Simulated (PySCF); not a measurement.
Isomers of CH3B2N. All species are isolated molecules in the gas phase. One relaxed conformer stands for each flexible species; it need not be the lowest. Strings in code marks are SMILES.

The T1 excitation (TDA) from two functionals at the same geometries (PBE0-D3(BJ)/def2-TZVP), both in PySCF: PBE-D3(BJ)/def2-TZVP and PBE0-D3(BJ)/def2-TZVP. Excitations are Tamm–Dancoff values on a coarser integration grid. The basis has no diffuse functions, so Rydberg states are missing or too high.

```json
[
 {"species": "`B(B)C#N`", "PBE-D3(BJ)/def2-TZVP (eV)": "3.40", "PBE0-D3(BJ)/def2-TZVP (eV)": "3.65"},
 {"species": "`NC1=BB1`", "PBE-D3(BJ)/def2-TZVP (eV)": "2.18", "PBE0-D3(BJ)/def2-TZVP (eV)": "2.23"},
 {"species": "`B=NB=C`", "PBE-D3(BJ)/def2-TZVP (eV)": "2.23", "PBE0-D3(BJ)/def2-TZVP (eV)": "2.52"},
 {"species": "`NB1C=B1`", "PBE-D3(BJ)/def2-TZVP (eV)": "2.57", "PBE0-D3(BJ)/def2-TZVP (eV)": "2.50"}
]
```

Over these rows, drawn at random from the members with no instability flagged (it was tested for open shells, ions and some series alone), PBE minus PBE0-D3(BJ): mean -0.13 eV, from -0.28 eV to +0.07 eV.
